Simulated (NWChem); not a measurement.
System meant: Al2Br2Cl4; SMILES of its parts [Cl][Al]([Cl])[Br].[Cl][Al]([Cl])[Br]

Here is an NWChem input.

```
start job
memory heap 200 mb stack 900 mb global 1100 mb
geometry units angstroms noautoz
  Al    -0.002674    -1.669183    -0.098705
  Al     0.002674     1.669183    -0.098705
  Br     1.791540    -0.002496    -0.099188
  Cl    -0.003492    -2.692902     1.736026
  Cl    -0.003415    -2.693365    -1.933183
  Br    -1.791540     0.002496    -0.099188
  Cl     0.003492     2.692902     1.736026
  Cl     0.003415     2.693365    -1.933183
end
basis spherical
  * library def2-svp
end
dft
  xc xpbe96 cpbe96
  iterations 4
  semidirect filesize 400000000
  mulliken
end
task dft energy
```

End of the output:

```
    Atom       Charge   Shell Charges
 -----------   ------   -------------------------------------------------------
    1 Al  13    13.10   2.00  1.93  0.62  0.25  5.80  0.98  0.93  0.59
    2 Al  13    13.10   2.00  1.93  0.62  0.25  5.80  0.98  0.93  0.59
    3 Br  35    34.87   2.00  2.00  1.96  1.14  0.68  5.99  5.81  2.47  2.80  7.83  2.04  0.16
    4 Cl  17    17.02   2.00  1.96  1.05  0.77  5.82  2.25  3.15  0.01
    5 Cl  17    17.02   2.00  1.96  1.05  0.77  5.82  2.25  3.15  0.01
    6 Br  35    34.87   2.00  2.00  1.96  1.14  0.68  5.99  5.81  2.47  2.80  7.83  2.04  0.16
    7 Cl  17    17.02   2.00  1.96  1.05  0.77  5.82  2.25  3.15  0.01
    8 Cl  17    17.02   2.00  1.96  1.05  0.77  5.82  2.25  3.15  0.01

 center of mass
 --------------
 x =   0.00000000 y =  -0.00000000 z =  -0.00000000

 moments of inertia (a.u.)
 ------------------
        5841.022766671959           0.000000000000           0.000000000000
           0.000000000000        3513.185973097598           0.000000000000
           0.000000000000           0.000000000000        5991.773585616726

     Multipole analysis of the density
     ---------------------------------

     L   x y z        total         alpha         beta         nuclear
     -   - - -        -----         -----         ----         -------
     0   0 0 0     -0.000000    -82.000000    -82.000000    164.000000

     1   1 0 0      0.000000      0.000000      0.000000      0.000000
     1   0 1 0     -0.000000     -0.000000     -0.000000     -0.000000
     1   0 0 1     -0.000000     -0.000000     -0.000000     -0.000000

     2   2 0 0    -77.751109   -440.037354   -440.037354    802.323599
     2   1 1 0      0.000000      0.000000      0.000000      0.000000
     2   1 0 1      0.000000      0.000000      0.000000      0.000000
     2   0 2 0    -89.043808  -1054.496179  -1054.496179   2019.948549
     2   0 1 1     -0.000000     -0.000000     -0.000000      0.000000
     2   0 0 2    -87.224184   -452.271496   -452.271496    817.318808

 ------------------------------------------------------------------------
 dft energy failed                                                                                  0
 ------------------------------------------------------------------------
 ------------------------------------------------------------------------
  current input line :
    22: task dft energy
 ------------------------------------------------------------------------
 ------------------------------------------------------------------------
 This type of error is most commonly associated with calculations not reaching convergence criteria
 ------------------------------------------------------------------------
 For more information see the NWChem manual at https://nwchemgit.github.io

0:dft energy failed:Received an Error in Communication
```

Q: What is wrong, and how is it mended?

A: Convergence was not reached. Cause: the SCF was allowed too few iterations. This input runs:
```
start job
memory heap 200 mb stack 900 mb global 1100 mb
geometry units angstroms noautoz
  Al    -0.002674    -1.669183    -0.098705
  Al     0.002674     1.669183    -0.098705
  Br     1.791540    -0.002496    -0.099188
  Cl    -0.003492    -2.692902     1.736026
  Cl    -0.003415    -2.693365    -1.933183
  Br    -1.791540     0.002496    -0.099188
  Cl     0.003492     2.692902     1.736026
  Cl     0.003415     2.693365    -1.933183
end
basis spherical
  Al library def2-svp
  Br library def2-svp
  Cl library def2-svp
end
dft
  xc xpbe96 cpbe96
  iterations 150
  semidirect filesize 400000000
  mulliken
end
task dft energy
```
It converges to -7471.27176 Ha (PBE/def2-SVP).
